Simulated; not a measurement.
Isomers of C₆H₁₄Zn (singlet), relaxed with r2SCAN-D4/def2-SVP; total energies from the program at RPA@PBE/def2-TZVP.

```json
{"isomer": "A", "description": "Zn(iPr)2 (C6H14Zn)", "energy (Eh)": "-2015.39251"}
{"isomer": "B", "description": "Zn(nPr)2 (C₆H₁₄Zn)", "energy (Eh)": "-2015.39975"}
{"isomer": "C", "description": "ZnMeNp (C6H14Zn)", "energy (Eh)": "-2015.41433"}
```

Correlated methods freeze 15 core orbitals.

Work out the relative energies (1 Eh = 2625.5 kJ/mol) and the Boltzmann populations at 1200 K from electronic energies alone (R = 8.314 J/mol/K).

ΔE: A 57.3, B 38.3, C 0.0 kJ/mol. RT = 9.98 kJ/mol. Factors exp(−ΔE/RT): A 0.00321, B 0.0215, C 1; sum 1.025. Populations: A 0.3 %, B 2.1 %, C 97.6 %. Zero-point energy, vibrational entropy and symmetry numbers are left out and can shift these; an error of 4 kJ/mol changes a ratio by a factor of 1.5. Over the other density-functional and correlated levels in def2 sets, the gap between C and B ranges from 28 to 44 kJ/mol.

Cost: 3 timed runs behind this (inputs of 21 atoms) needed 15 to 16 s of wall time each, on 4 threads of Arm Neoverse V2. Launch command: `dft run in.yaml --threads 4 --pin off --events-out ev --progress --plain --max-ram 4787MiB`. The hosts were shared, and the program was a development build.
